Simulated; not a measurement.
Calculated with an electronic-structure code (gas phase, PBE0-D4/def2-TZVP geometries, no zero-point term in ΔE). CCSD(T)/CBS is the MP2 limit (def2-TZVPP, def2-QZVPP) plus CCSD(T) − MP2 in def2-TZVPP, frozen cores. DFT in def2-TZVPP. B3LYP here is the variant with VWN-RPA as its local correlation; programs differ in this. For Ge outer-core shells are correlated without core-valence functions, which leaves a few kJ/mol of doubt a bond. Scalar relativity is left out up to krypton. Each species was taken in one conformer, which may not be the lowest.

Reaction (germylene formation by 1,1-elimination): `[BH2][GeH2][O]C` → `BOC` + `[GeH2]`

```json
{"level": "PBE-D4", "ΔE (kJ/mol)": "23.5", "difference from CCSD(T)/CBS": "-7.6"}
{"level": "r2SCAN-D4", "ΔE (kJ/mol)": "39.9", "difference from CCSD(T)/CBS": "8.8"}
{"level": "PBE0-D4", "ΔE (kJ/mol)": "32.9", "difference from CCSD(T)/CBS": "1.8"}
{"level": "B3LYP-D4", "ΔE (kJ/mol)": "9.4", "difference from CCSD(T)/CBS": "-21.7"}
{"level": "ωB97X-V", "ΔE (kJ/mol)": "36.0", "difference from CCSD(T)/CBS": "4.9"}
{"level": "ωB97M-V", "ΔE (kJ/mol)": "15.8", "difference from CCSD(T)/CBS": "-15.3"}
{"level": "B2PLYP", "ΔE (kJ/mol)": "16.8", "difference from CCSD(T)/CBS": "-14.3"}
{"level": "PBE", "ΔE (kJ/mol)": "16.3", "difference from CCSD(T)/CBS": "-14.8"}
{"level": "r2SCAN", "ΔE (kJ/mol)": "38.0", "difference from CCSD(T)/CBS": "6.9"}
{"level": "PBE0", "ΔE (kJ/mol)": "26.6", "difference from CCSD(T)/CBS": "-4.5"}
{"level": "B3LYP", "ΔE (kJ/mol)": "-2.2", "difference from CCSD(T)/CBS": "-33.3"}
{"level": "HF/def2-TZVPP", "ΔE (kJ/mol)": "6.4", "difference from CCSD(T)/CBS": "-24.7"}
{"level": "MP2/def2-TZVPP", "ΔE (kJ/mol)": "47.4", "difference from CCSD(T)/CBS": "16.3"}
{"level": "SCS-MP2/def2-TZVPP", "ΔE (kJ/mol)": "36.0", "difference from CCSD(T)/CBS": "4.9"}
{"level": "CCSD/def2-TZVPP", "ΔE (kJ/mol)": "30.9", "difference from CCSD(T)/CBS": "-0.2"}
{"level": "CCSD(T)/def2-TZVPP", "ΔE (kJ/mol)": "34.3", "difference from CCSD(T)/CBS": "3.2"}
{"level": "HF/def2-QZVPP", "ΔE (kJ/mol)": "4.7", "difference from CCSD(T)/CBS": "-26.4"}
{"level": "MP2/def2-QZVPP", "ΔE (kJ/mol)": "44.9", "difference from CCSD(T)/CBS": "13.8"}
{"level": "SCS-MP2/def2-QZVPP", "ΔE (kJ/mol)": "34.1", "difference from CCSD(T)/CBS": "3.0"}
{"level": "HF/CBS(def2)", "ΔE (kJ/mol)": "4.4", "difference from CCSD(T)/CBS": "-26.7"}
{"level": "MP2/CBS(def2)", "ΔE (kJ/mol)": "44.2", "difference from CCSD(T)/CBS": "13.1"}
{"level": "CCSD/CBS(def2)", "ΔE (kJ/mol)": "27.7", "difference from CCSD(T)/CBS": "-3.4"}
{"level": "CCSD(T)/CBS", "ΔE (kJ/mol)": "31.1", "difference from CCSD(T)/CBS": "0"}
```

Largest T1 diagnostic among the species: 0.014.

From PBE to PBE0 (25 % exact exchange), in def2-TZVPP and without D4, ΔE moves by +10.3 kJ/mol. In def2-TZVPP, CCSD(T) changes the Hartree–Fock value by +27.9 kJ/mol (the triples alone add +3.4 kJ/mol) and MP2 changes it by +41.0 kJ/mol.

CCSD(T)/CBS has its own doubt, a few kJ/mol and more with outer-core shells, so smaller differences from it don't rank the levels.

Wall-clock times of runs on species here (3 to 11 atoms): PBE-D4/def2-TZVPP single point (3 runs), 0.6 to 2.7 s each on 2 to 4 threads; B3LYP-D4/def2-TZVPP single point (3 runs), 0.7 to 4.4 s each on 2 to 4 threads; B97M-V/def2-TZVPP single point (2 runs), 1.7 to 2.9 s each on 2 to 4 threads; PBE0-D4/def2-TZVP relaxation (3 runs), 2.7 to 23 s each on 2 to 4 threads; CCSD(T)/def2-TZVPP single point (3 runs), 1.2 s to 2.8 min each on 2 to 4 threads; MP2/def2-QZVPP single point (2 runs), 5 to 31 s each on 4 threads. The processor was Arm Neoverse V1 (where recorded). Some hosts were shared with other jobs. The program was a development build.
